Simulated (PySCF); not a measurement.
**Fine-structure interval of Fr⁵⁶⁺ by level of theory**

Fr⁵⁶⁺ [Ar] 3d10 4s2 4p1 [4p1/2^1, M_J = 1/2] → Fr⁵⁶⁺ [Ar] 3d10 4s2 4p1 [4p3/2^1, M_J = 3/2], as a difference of total energies. Computed with PySCF 2.14 in an uncontracted even-tempered set (16 s from 9.2 bohr⁻², ratio 2.8; 13 p from 12 bohr⁻², ratio 2.8; 8 d from 21 bohr⁻², ratio 2.8; 4 f from 49 bohr⁻², ratio 3), with the two-component X2C-1e Hamiltonian. Correlated levels: [Ne] frozen; the 72 highest virtual spinors dropped. "Screened" scales the spin-orbit matrix elements by Boettger's factors to mimic the two-electron term; Breit and QED terms are absent.

```tsv
method	fine-structure interval (cm⁻¹)
GHF (screened spin-orbit)	1867200
GMP2 (screened spin-orbit)	1863700
GHF (bare spin-orbit)	1918500
```
